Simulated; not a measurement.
Li2+, configuration 1s1. Method: Dirac Kohn-Sham, PBE, spin-unpolarised, spherical densities, finite nucleus; Fermi nuclear charge, rms radius 2.444 fm; computed with a radial shooting solver on a logarithmic mesh with Libxc functionals.

Normalised radial functions P(r) = r R(r) (large component), r in bohr:

r         1s1/2
0.01679  0.1639
0.01954  0.1892
0.02275  0.2181
0.02649  0.2510
0.03083  0.2884
0.0359   0.3306
0.04179  0.3780
0.04865  0.4310
0.05664  0.4897
0.06593  0.5543
0.07676  0.6244
0.09007  0.7038
0.1049   0.7835
0.1221   0.8658
0.1421   0.9487
0.1654   1.0293
0.1926   1.1042
0.2242   1.1690
0.261    1.2188
0.3039   1.2484
0.3538   1.2528
0.4118   1.2278
0.4794   1.1709
0.5582   1.0819
0.6498   0.9640
0.7564   0.8237
0.8806   0.6706
1.025    0.5164
1.193    0.3725
1.389    0.2490
1.617    0.1522
1.883    0.0838

1s1/2: eigenvalue -98.921 eV, 0 radial nodes, <r> = 0.515 bohr, 90 % of the charge inside 0.921 bohr.

The run behind this took 0.01 s on one thread (processor not recorded).
